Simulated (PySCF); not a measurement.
Two species compared at the same levels of theory.

First species: C6H9F.
SMILES: `C=C1CCC[C@@H]1F`

Second species: C5H7N.
Geometry (GFN2-xTB, Å), atoms numbered from 1 in this order:
```xyz
13
C5H7N angstrom
H      3.019   -0.077   -1.212
N      2.161    0.335   -0.855
C      1.357   -0.482   -0.323
C      0.110   -0.036    0.228
C     -1.036   -0.791    0.840
C     -1.287    0.076   -0.343
C     -0.590    1.292    0.155
H      1.537   -1.564   -0.215
H     -1.397   -0.464    1.809
H     -1.073   -1.865    0.703
H     -1.659   -0.166   -1.316
H     -0.926    1.739    1.083
H     -0.220    2.003   -0.571
```

Levels: B3LYP/def2-SVPD for HOMO energy, LUMO energy, HOMO–LUMO gap and static isotropic polarisability; TDDFT B3LYP/def2-SVPD for lowest singlet excitation; TDA B3LYP/def2-SVPD for lowest triplet excitation (Tamm–Dancoff). Geometries: GFN2-xTB. All species are isolated and taken at one optimised geometry, non-relativistic unless stated; the electronic structure was computed with PySCF and density fitting.

The conformers computed, where there is a choice (atom-mapped SMILES and torsion angles):
- `[H]/[N:2]=[CH:3]/[C@:4]12[CH2:5][C@H:6]1[CH2:7]2`: N2–C3–C4–C5 176°

The conformers of `C=C1CCC[C@@H]1F` aren't listed.

```csv
property,column X,column Y
HOMO energy,-7.13 eV,-6.77 eV
LUMO energy,-0.49 eV,-0.67 eV
HOMO–LUMO gap,6.64 eV,6.10 eV
lowest singlet excitation,6.40 eV,5.02 eV
lowest triplet excitation (Tamm–Dancoff),4.12 eV,4.11 eV
static isotropic polarisability,70.0 au,65.7 au
```

Which column belongs to which species?

Column X is the first species and column Y the second. The first has 16 atoms and 54 electrons, the second 13 and 44.

How does each property change from the first species to the second?

HOMO energy +0.36 eV; LUMO energy -0.18 eV; HOMO–LUMO gap -0.54 eV; lowest singlet excitation -1.38 eV; lowest triplet excitation (Tamm–Dancoff) -0.01 eV; static isotropic polarisability -4.3 au.

On the first: No computed singlet falls in the visible range (750 to 380 nm, 1.65 to 3.26 eV); S1 lies 3.14 eV above its blue end. In wavenumbers S1 is 51600 cm⁻¹ (1 eV = 8065.54 cm⁻¹).

On the second: S1 lies 1.08 eV below the HOMO–LUMO gap; its leading configuration is HOMO−1→LUMO, weight 0.90. In wavenumbers S1 is 40500 cm⁻¹ (1 eV = 8065.54 cm⁻¹).

Timing: of two timed runs behind this (TDDFT B3LYP/def2-SVPD; inputs of 13 to 16 atoms), the shorter took 18 s of wall time and the longer 54 s, on one thread (processor not recorded).
